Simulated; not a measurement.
What each rung costs, and what it gives

Saddle point of CH7AlO2, closed shell (CH₅AlO ([CH3][AlH][OH]) + H₂O → CH₅AlO₂ ([CH3][Al]([OH])[OH]) + H₂; bonds formed: H2–H5; dative contacts that become bonds: Al1–O6; bonds broken: Al1–H2, H5–O6), PBE0-D4/def2-TZVP structure:

```xyz
11
angstrom
Al -0.1998 0.0221 -0.2398
H 0.6547 0.7927 -1.5940
C 0.9753 -1.0161 0.9026
O -1.7598 -0.4552 -0.7384
H 0.2521 1.5943 -0.9871
O -0.3139 1.8546 0.0531
H 1.8914 -0.4667 1.1366
H 0.4897 -1.2668 1.8510
H 1.2712 -1.9584 0.4317
H -2.0831 -1.3527 -0.7159
H -1.1778 2.2522 -0.0999
```

Barriers are electronic and count from the start structure reached by relaxing down the imaginary mode.

Computed with an electronic-structure code (basis: as named in each row); correlated methods freeze the cores. B3LYP uses VWN-RPA correlation. Extrapolation: Hartree–Fock as exp(−7.88 √X), correlation as X^−2.97.

Times are rough, for one single point on 4 threads of a shared host (Arm Neoverse V1).

The estimate by CCSD(T) at an estimated basis limit (MP2 extrapolated from triple and quadruple zeta, plus CCSD(T) − MP2 in triple zeta) is 16.51 kcal/mol.

```json
{"method": "HF", "basis": "STO-3G", "time (s)": "under 1", "barrier (kcal/mol)": "43.55", "method less estimate": "27.04"}
{"method": "PBE-D4", "basis": "STO-3G", "time (s)": "under 1", "barrier (kcal/mol)": "17.13", "method less estimate": "0.62"}
{"method": "SPW92", "basis": "def2-SVP", "time (s)": "under 1", "barrier (kcal/mol)": "9.01", "method less estimate": "-7.51"}
{"method": "PBE-D4", "basis": "def2-SVP", "time (s)": "under 1", "barrier (kcal/mol)": "11.40", "method less estimate": "-5.12"}
{"method": "B3LYP-D4", "basis": "6-31G", "time (s)": "under 1", "barrier (kcal/mol)": "22.07", "method less estimate": "5.56"}
{"method": "PBE0-D4", "basis": "def2-SVP", "time (s)": "under 1", "barrier (kcal/mol)": "15.03", "method less estimate": "-1.48"}
{"method": "SPW92", "basis": "def2-TZVPP", "time (s)": "1", "barrier (kcal/mol)": "8.44", "method less estimate": "-8.07"}
{"method": "PBE-D4", "basis": "def2-TZVPP", "time (s)": "2", "barrier (kcal/mol)": "10.71", "method less estimate": "-5.80"}
{"method": "BLYP-D4", "basis": "def2-TZVPP", "time (s)": "2", "barrier (kcal/mol)": "12.02", "method less estimate": "-4.49"}
{"method": "BHLYP-D4", "basis": "def2-TZVPP", "time (s)": "2", "barrier (kcal/mol)": "18.04", "method less estimate": "1.53"}
{"method": "B3LYP-D4", "basis": "def2-TZVPP", "time (s)": "2", "barrier (kcal/mol)": "14.33", "method less estimate": "-2.18"}
{"method": "PBE0-D4", "basis": "def2-TZVPP", "time (s)": "2", "barrier (kcal/mol)": "13.79", "method less estimate": "-2.72"}
{"method": "CAM-B3LYP-D4", "basis": "def2-TZVPP", "time (s)": "2", "barrier (kcal/mol)": "15.27", "method less estimate": "-1.24"}
{"method": "CCSD(T)", "basis": "def2-SVP", "time (s)": "3", "barrier (kcal/mol)": "19.13", "method less estimate": "2.62"}
{"method": "r2SCAN-D4", "basis": "def2-TZVPP", "time (s)": "3", "barrier (kcal/mol)": "11.76", "method less estimate": "-4.75"}
{"method": "wB97M-V", "basis": "def2-SVP", "time (s)": "3", "barrier (kcal/mol)": "16.76", "method less estimate": "0.25"}
{"method": "r2SCAN0-D4", "basis": "def2-TZVPP", "time (s)": "4", "barrier (kcal/mol)": "14.34", "method less estimate": "-2.18"}
{"method": "B2PLYP", "basis": "def2-TZVPP", "time (s)": "4", "barrier (kcal/mol)": "15.13", "method less estimate": "-1.38"}
{"method": "PBE-QIDH", "basis": "def2-TZVPP", "time (s)": "4", "barrier (kcal/mol)": "15.78", "method less estimate": "-0.73"}
{"method": "RPA on PBE", "basis": "def2-TZVPP", "time (s)": "5", "barrier (kcal/mol)": "16.41", "method less estimate": "-0.11"}
{"method": "wB97X-V", "basis": "def2-TZVPP", "time (s)": "6", "barrier (kcal/mol)": "15.99", "method less estimate": "-0.52"}
{"method": "wB97M-V", "basis": "def2-TZVPP", "time (s)": "7", "barrier (kcal/mol)": "16.02", "method less estimate": "-0.50"}
{"method": "B97M-V", "basis": "def2-TZVPP", "time (s)": "8", "barrier (kcal/mol)": "15.56", "method less estimate": "-0.95"}
{"method": "MP2", "basis": "def2-QZVPP", "time (s)": "16", "barrier (kcal/mol)": "15.13", "method less estimate": "-1.38"}
{"method": "CCSD(T)", "basis": "def2-TZVPP", "time (s)": "86", "barrier (kcal/mol)": "16.74", "method less estimate": "0.23"}
```

All methods are single points on the PBE0-D4 structures.

The T1 diagnostic stays at or below 0.012.

The step is the kind of ligand exchange by which a precursor binds to a hydroxyl group, or is hydrolysed, in atomic layer deposition of oxides.

Labels in which every atom is bracketed show which atoms are joined, not bond orders.
